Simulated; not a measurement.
`F[SiH]([SiH3])O[SiH3]` + H₂O → `O[SiH](F)[SiH3]` + `O[SiH3]` at 600 K and 1 bar (formal hydrolysis of the Si–O bond).

Gas-phase electronic energies from the program, PBE0-D4/def2-TZVP geometries. CCSD(T)/CBS adds triple-zeta CCSD(T) − MP2 to the extrapolated MP2 energy (def2 sets, frozen cores). This one scheme is used for every species. One conformer a species, not always the lowest.

| species | CCSD(T)/CBS energy (Eh) | H − E (kJ/mol) | S (J/(mol·K)) |
| --- | --- | --- | --- |
| `F[SiH]([SiH3])O[SiH3]` | -1046.55730 | 253.6 | 527.8 |
| H₂O | -76.37941 | 76.8 | 212.8 |
| `O[SiH](F)[SiH3]` | -756.23815 | 192.8 | 429.0 |
| `O[SiH3]` | -366.69042 | 135.7 | 307.9 |

H − E and S are ideal-gas, rigid-rotor, harmonic terms from PBE0-D4/def2-TZVP, for one conformer and one mirror image of each species. 1 Eh = 2625.50 kJ/mol, R = 8.31446 J/(mol·K).

**Question.** By hand: ΔE, ΔH, ΔS and ΔG.

**Answer.** ΔE = (-756.23815) + (-366.69042) − (-1046.55730) − (-76.37941) = 0.00814 Eh = 21.4 kJ/mol. Δ(H − E) = 192.8 + 135.7 − 253.6 − 76.8 = -1.9, so ΔH = 19.5 kJ/mol. ΔS = 429.0 + 307.9 − 527.8 − 212.8 = -3.7 J/(mol·K). ΔG = 19.5 − 600 × (-3.7)/1000 = 21.7 kJ/mol.

**Question.** By hand: the equilibrium constant, and the temperature at which ΔG would vanish if ΔH and ΔS stayed fixed.

**Answer.** log₁₀ K = −ΔG/(RT ln 10) = -1.9. ΔH and −TΔS have one sign here, so there is no such temperature. One of them is within its doubt of zero, so this could turn.

The number of gas molecules stays the same, so ΔS is small and ΔH decides. A doubt of 5 kJ/mol in ΔE shifts log₁₀ K by 0.4 here. Other conformers and mirror images would add mixing entropy, several J/(mol·K) or more a flexible species. Modes under 60 cm⁻¹, often nearly free rotors, make the harmonic entropy too high. These are equilibria of isolated gas molecules and say nothing of rates. Largest T1 diagnostic: 0.013 (customary marks: 0.02 for closed shells, 0.045 for open ones).

Wall times of runs on species here (3 to 12 atoms): PBE0-D4/def2-TZVP relaxation (4 runs), 0.8 s to 7.6 min each; PBE0-D4/def2-TZVP vibrational analysis (4 runs), 0.8 s to 5 min each. They ran on 2 to 4 threads of Arm Neoverse V1 (where recorded). Some hosts were shared with other jobs. The program was a development build.
